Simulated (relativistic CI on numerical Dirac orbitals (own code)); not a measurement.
Computed by Dirac-Coulomb-Breit CI, KLI orbitals optimised for each configuration, model QED, unscaled Slater integrals (own radial code, finite nucleus).

The strongest absorption lines from the ground level of an ion, among the configurations computed and to levels below about 22500 eV (vacuum wavelength in nm, gf): 0.06032 (0.23), 0.07598 (0.24), 0.07726 (1), 0.08029 (0.3), 0.08290 (0.032), 0.36748 (0.35).

(1) Which ion is it?
A. Au73+
B. Rn80+
C. Rn78+
D. Hf66+

Results:

(1) B. Rn80+ has 6 electrons and the ground level 2s2 2p2 3P_0; the strongest line goes to 2s2 2p 3d 3D°_1. The pattern of lines fixes the number of electrons, and along that sequence the line energies rise steadily with the charge (about as its square where n changes within one kind of shell, about linearly where n is kept but much faster in heavy ions where fine structure, which grows about as Z⁴, sets the gap, and irregularly where shells cross), which fixes Z. Configurations outside the model, such as inner-shell arrays, can give stronger lines. At this charge energies of transitions that change n are usually good to better than 1 %, and those within a shell (Δn = 0) to a few per cent.

LS names give the leading component of a level, which can be under half, so a name can repeat, a term be missing and a line seem to break the LS rules.

Cost: the run behind this took 1.1 s of wall time on one thread (processor not recorded).
